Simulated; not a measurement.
Two members of one family (Series AsH2X), computed with an electronic-structure code in the gas phase. The two geometries come from different levels. Binding counts from free atoms in the multiplicity of their measured ground term, without zero-point energy. A dash marks a value that wasn't run or was left out as unsound. The structures are stationary points that may keep the symmetry of their start.

First: AsH2Et (singlet, charge 0, PBE0-D4/def2-SVP geometry).

Cartesian coordinates in Å:
```
As -0.757 -1.282 -0.953
H -1.806 -0.230 -1.311
H -0.175 -1.261 -2.364
C 0.539 0.009 -0.184
C 0.091 0.513 1.179
H 0.694 0.841 -0.885
H 1.495 -0.532 -0.103
H 0.839 1.190 1.618
H -0.857 1.069 1.114
H -0.062 -0.316 1.889
```

| level | HOMO (eV) | LUMO (eV) | gap (eV) | vertical IE (eV) | vertical triplet (eV) | binding per atom (eV) |
| --- | --- | --- | --- | --- | --- | --- |
| PBE-D4/def2-TZVP | -6.03 | -0.44 | 5.59 | 9.30 | 5.25 | 3.55 |
| PBE0-D4/def2-SVP | -7.09 | 0.71 | 7.80 | – | – | 3.54 |
| PBE0-D4/def2-TZVP | -7.13 | 0.37 | 7.50 | 9.38 | 5.35 | 3.51 |
| CAM-B3LYP-D4/def2-TZVP | -8.44 | 1.26 | 9.70 | – | – | 3.53 |
| ωB97M-V/def2-TZVP | -9.31 | 2.01 | 11.31 | – | – | 3.51 |

Second: AsH2(OEt) (singlet, charge 0, r2SCAN-D4/def2-SVP geometry).

```xyz
11

As    1.716    0.198   -1.631
H     1.105    0.461   -3.003
H     1.955    1.707   -1.424
O     0.091    0.088   -0.830
C     0.118   -0.168    0.566
C    -1.301   -0.437    1.017
H     0.770   -1.036    0.803
H     0.534    0.703    1.116
H    -1.335   -0.626    2.102
H    -1.944    0.426    0.791
H    -1.708   -1.316    0.493
```

**Question.** Estimate the same table for the second.

**Answer.** 
| level | HOMO (eV) | LUMO (eV) | gap (eV) | vertical IE (eV) | vertical triplet (eV) | binding per atom (eV) |
| --- | --- | --- | --- | --- | --- | --- |
| PBE-D4/def2-TZVP | -5.81 | -1.33 | 4.48 | 9.01 | 4.15 | 3.65 |
| PBE0-D4/def2-SVP | -7.04 | -0.17 | 6.87 | – | – | 3.60 |
| PBE0-D4/def2-TZVP | -7.15 | -0.41 | 6.74 | 9.27 | 4.32 | 3.58 |
| CAM-B3LYP-D4/def2-TZVP | -8.50 | 0.65 | 9.15 | – | – | 3.61 |
| ωB97M-V/def2-TZVP | -9.39 | 1.52 | 10.92 | – | – | 3.58 |

Wall times: PBE0-D4/def2-SVP single point (2 runs, 10 to 11 atoms), 0.4 to 1.3 s each; PBE-D4/def2-TZVP single point (6 runs, 10 to 11 atoms), 0.45 to 3.1 s each; CAM-B3LYP-D4/def2-TZVP single point (2 runs, 10 to 11 atoms), 0.6 to 2.4 s each; PBE0-D4/def2-TZVP single point (6 runs, 10 to 11 atoms), 0.75 to 4.8 s each; PBE0-D4/def2-SVP relaxation (10 atoms), 3 s; wB97M-V/def2-TZVP single point (2 runs, 10 to 11 atoms), 1.5 to 8.5 s each; r2SCAN-D4/def2-SVP relaxation (11 atoms), 16 s. They ran on 4 threads of AMD EPYC 9R45 or Arm Neoverse V1. Each time covers all that its run computed. The hosts were shared, and the program was a development build.
